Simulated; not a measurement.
Born–Oppenheimer molecular dynamics of CH₉ClMgN₂ (14 atoms, charge 0, multiplicity 1). It starts from a rough guess of a transition structure, not a stationary point.

Computed with an electronic-structure code, UKS B3LYP/STO-3G.

* ensemble: NVE (velocity Verlet)
* time step: 0.5 fs
* steps asked: 150
* starting velocities drawn for: 300 K
* seed: 983089

First frame:

```xyz
14
Properties=species:S:1:pos:R:3
Mg -0.830 -0.608 -1.099
C 0.388 -1.815 0.755
Cl -2.125 -1.944 -2.183
H 0.106 1.552 -0.122
N -0.385 1.814 -1.342
H 0.366 -0.419 0.801
N 0.489 0.910 0.992
H -0.522 -2.418 0.716
H 0.793 -1.921 1.758
H 1.123 -2.222 0.058
H -1.121 2.509 -1.320
H 0.344 2.150 -1.961
H 1.450 1.172 1.181
H -0.077 1.242 1.765
```

Question: How far do the bonds stretch over the last three quarters of this one trajectory? (Pairs bonded in most of those frames.)

Answer: 
```csv
bond,mean (Å),spread (Å),shortest,longest
Mg1–C2,2.009,0.107,1.83,2.18
Mg1–Cl3,2.166,0.179,1.91,2.53
Mg1–N5,2.036,0.180,1.75,2.26
C2–H8,1.105,0.025,1.07,1.15
C2–H9,1.106,0.018,1.07,1.14
C2–H10,1.104,0.016,1.07,1.14
H4–N5,1.111,0.035,1.06,1.20
N5–H11,1.055,0.036,1.00,1.12
N5–H12,1.052,0.030,1.00,1.10
H6–N7,1.087,0.061,1.00,1.24
N7–H13,1.059,0.025,1.01,1.11
N7–H14,1.063,0.053,0.98,1.16
```

Mean temperature of the second half: 1226 K. The conserved energy stayed within 0.44 meV per atom of its start (net change -0.19 meV per atom), so the integration is sound. The kinetic energy rose, since the run started high on the potential surface and went downhill. It ends in pieces (CH6ClMgN + H3N), so much of that is their flight and rotation, not heat. A run of 0.075 ps of so small a system gives no equilibrium averages. The orbitals were unrestricted but ended closed-shell. Limits of this set-up: minimal basis.

Run time: 12 min on 1 thread of Arm Neoverse V1, with other jobs on the host, peak memory 0.16 GiB.
